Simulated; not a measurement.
```yaml
crystal:
  periodic: [false, false, false]
  atoms:
    - {symbol: C, position_ang: [-3.049052, 0.167725, -0.324743]}
    - {symbol: Zn, position_ang: [-1.199006, -0.361609, -0.592841]}
    - {symbol: C, position_ang: [0.653877, -0.939779, -0.889005]}
    - {symbol: C, position_ang: [1.595809, -0.774624, 0.305757]}
    - {symbol: Ge, position_ang: [1.687550, 1.088607, 0.894792]}
    - {symbol: H, position_ang: [-3.156947, 1.252923, -0.401480]}
    - {symbol: H, position_ang: [-3.706766, -0.289102, -1.068896]}
    - {symbol: H, position_ang: [-3.402754, -0.133462, 0.664998]}
    - {symbol: H, position_ang: [1.040340, -0.381389, -1.750269]}
    - {symbol: H, position_ang: [0.630290, -1.988876, -1.209139]}
    - {symbol: H, position_ang: [2.613729, -1.111453, 0.077968]}
    - {symbol: H, position_ang: [1.262273, -1.365663, 1.164082]}
    - {symbol: H, position_ang: [0.245319, 1.561588, 1.203769]}
    - {symbol: H, position_ang: [2.549210, 1.288060, 2.155567]}
    - {symbol: H, position_ang: [2.236118, 1.987063, -0.230560]}
basis:
  gaussian: {orbitals: def2-mTZVP}
hamiltonian: {xc: {name: r2SCAN}}
accuracy: high
output: {forces: true}
```

```sh
$ dft run in.yaml --threads 2 --pin off --events-out ev --progress --plain --max-ram 32768MiB --backend cpu
```

Shortened log:

```
Functional definition: r2SCAN
3367 factors; integrals over basis functions are off by at most 2.8e-8 eV
mean field evaluation 1: about -108187.9916 eV, gradient 1.0e2 eV
mean field evaluation 2: about -108145.6119 eV, gradient 1.8e2 eV
mean field evaluation 4: about -108209.1355 eV, gradient 1.6e1 eV
mean field evaluation 8: about -108209.5446 eV, gradient 3.0e-1 eV
mean field evaluation 16: about -108209.5447 eV, gradient 5.3e-5 eV
mean field -108209.54473683 eV, -3976.6274220148 hartree, gradient 6.4e-8 eV, S^2 0.000000; 0 other end points of the search recorded, 0 dependent functions left out
reference -108209.54473803 eV, -3976.6274220588 hartree; 45, 45 occupied and 111, 111 virtual orbitals, 3367 factors
Total energy: -108209.54473803 eV, -3976.6274220588 hartree
Atom 0 at    -3.049052     0.167725    -0.324743 Å, force     0.173299    -0.051942    -0.027926 eV/Å
Atom 1 at    -1.199006    -0.361609    -0.592841 Å, force     0.011940     0.015294     0.032462 eV/Å
Atom 2 at     0.653877    -0.939779    -0.889005 Å, force    -0.191603     0.037895    -0.051248 eV/Å
Atom 3 at     1.595809    -0.774624     0.305757 Å, force     0.018770     0.031695     0.065692 eV/Å
Atom 4 at     1.687550     1.088607     0.894792 Å, force    -0.021385     0.091109     0.018902 eV/Å
Atom 5 at    -3.156947     1.252923    -0.401480 Å, force    -0.032045     0.020133     0.003591 eV/Å
Atom 6 at    -3.706766    -0.289102    -1.068896 Å, force    -0.037198     0.003412    -0.004401 eV/Å
Atom 7 at    -3.402754    -0.133462     0.664998 Å, force    -0.034894     0.005743     0.015337 eV/Å
Atom 8 at     1.040340    -0.381389    -1.750269 Å, force     0.044291     0.008952    -0.043226 eV/Å
Atom 9 at     0.630290    -1.988876    -1.209139 Å, force     0.023298    -0.058902    -0.014108 eV/Å
Atom 10 at     2.613729    -1.111453     0.077968 Å, force     0.047265    -0.050459    -0.019693 eV/Å
Atom 11 at     1.262273    -1.365663     1.164082 Å, force    -0.012772    -0.059350     0.019027 eV/Å
Atom 12 at     0.245319     1.561588     1.203769 Å, force     0.023290    -0.000372    -0.001032 eV/Å
Atom 13 at     2.549210     1.288060     2.155567 Å, force    -0.001757     0.010556    -0.008538 eV/Å
Atom 14 at     2.236118     1.987063    -0.230560 Å, force    -0.010498    -0.003764     0.015162 eV/Å
Dipole moment:     0.018138    -0.183230    -0.066632 e Å
```

Hardware: 2 threads of an AMD EPYC 7R13 on a shared host. Wall time 21 s, peak host memory 0.77 GiB.
